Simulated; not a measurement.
Ligand exchange: C2H7FSi + Sb(CH3)2(SiH3) → C2H9FSi2 + SbH(CH3)2

Species: C2H7FSi `CC[SiH2]F`, singlet; Sb(CH3)2(SiH3), singlet; C2H9FSi2 `CC[SiH](F)[SiH3]`, singlet; SbH(CH3)2, singlet. The partners trade H for SiH3: Si–H and Sb–SiH3 bonds give way to Si–SiH3 and Sb–H.

Shapes, held fixed at every level: PBE0-D4/def2-TZVP. Flexible molecules stand in one conformer, not always the lowest. Programs: an electronic-structure code. The zero-point and thermal change to 298 K, harmonic and unscaled (PBE0-D4/def2-TZVP), is -3.1 kJ/mol.

Q: Estimate ΔH(298 K) of this reaction.

A: The highest level, CCSD(T)/def2-TZVPP, gives ΔH(298 K) = +34.4 kJ/mol; the levels span +27.3 to +41.8. The column of differences is taken from that level and isn't an error. No measured value is set beside it here. For atoms past krypton def2 sets carry core potentials with scalar relativity. Correlated rows may include outer-core shells of Sb, which these sets cover unevenly. Core time is wall time times threads, on shared x86 and Arm servers, and rough.

| level | kind | ΔH(298 K) (kJ/mol) | less CCSD(T)/def2-TZVPP | core time (sum over the molecules) |
| --- | --- | --- | --- | --- |
| SPW92/def2-TZVPP | LDA | +27.3 | -7.1 | 23 s |
| BHLYP-D4/def2-TZVPP | global hybrid | +37.3 | +2.9 | 61 s |
| PBE0-D4/def2-TZVPP | global hybrid | +32.1 | -2.3 | 59 s |
| wB97X-V/def2-TZVPP | range-separated hybrid | +31.0 | -3.4 | 2.5 min |
| B2PLYP/def2-TZVPP | double hybrid | +35.6 | +1.2 | 1.9 min |
| MP2/def2-SVP | perturbation theory | +41.8 | +7.4 | – |
| CCSD(T)/def2-TZVPP | coupled cluster or CI | +34.4 | 0.0 | 2 h |

Timing: 32 timed runs behind this (inputs of 10 to 14 atoms) took 0.95 s to 9.3 min of wall time each (median 6.5 s), on 2 to 4 threads of AMD EPYC 7R13 or Intel Xeon Platinum 8175M (where recorded), plus one NVIDIA H100 GPU for 2 of the runs. Some hosts and some GPUs were shared, so the times are rough. The program was a development build.
